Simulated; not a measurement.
Compare A (`FC1([SiH3])BO1`) with its isomer B (`F[SiH]1BCO1`).

Computed with an electronic-structure code on PBE0-D4/def2-TZVP structures; ΔE is electronic, products minus reactants. CBS: MP2 limit from def2 TZ/QZ plus the TZ coupled-cluster correction, frozen cores. Functionals use def2-TZVPP. B3LYP here is the variant with VWN-RPA as its local correlation; programs differ in this.

Question: Which isomer does CCSD(T)/CBS put lower? Give the gap. (Best estimate.)

Answer: the program gave: B, by 198.7 kJ/mol.

Question: Give E(B) − E(A) in kJ/mol with PBE0-D4, BLYP-D4, LDA (SPW92), CCSD(T)/def2-TZVPP, B3LYP, CCSD/def2-TZVPP, HF/def2-TZVPP. (Best estimate.)

Answer: the program gave: PBE0-D4 -185.7, BLYP-D4 -166.9, LDA (SPW92) -171.1, CCSD(T)/def2-TZVPP -192.2, B3LYP -181.9, CCSD/def2-TZVPP -199.0, HF/def2-TZVPP -212.3. None reverses the order clearly.

Question: Does the order hold for the free energy at 298.15 K (harmonic terms from PBE0-D4)? (Best estimate.)

Answer: The calculation gave: Yes: G(B) − G(A) = -182.7 kJ/mol.

Largest T1 diagnostic: 0.016.

At CCSD(T), def2-SVP lies +60.3 kJ/mol from the extrapolated value and def2-TZVPP +6.5 kJ/mol. From BLYP to BHLYP (50 % exact exchange), in def2-TZVPP and without D4, E(B) − E(A) moves by −35.7 kJ/mol.

Wall times of runs on species here (9 atoms): BLYP-D4/def2-TZVPP single point (2 runs), 2 to 2.9 s each; CCSD(T)/def2-SVP single point (2 runs), 3.1 to 5.5 s each; PBE0-D4/def2-TZVP relaxation (2 runs), 25 to 39 s each; PBE0-D4/def2-TZVP vibrational analysis (2 runs), 1.7 to 2.8 min each. They ran on 2 threads of Arm Neoverse V2 or Intel Xeon 6975P-C. The hosts were shared, and the program was a development build.
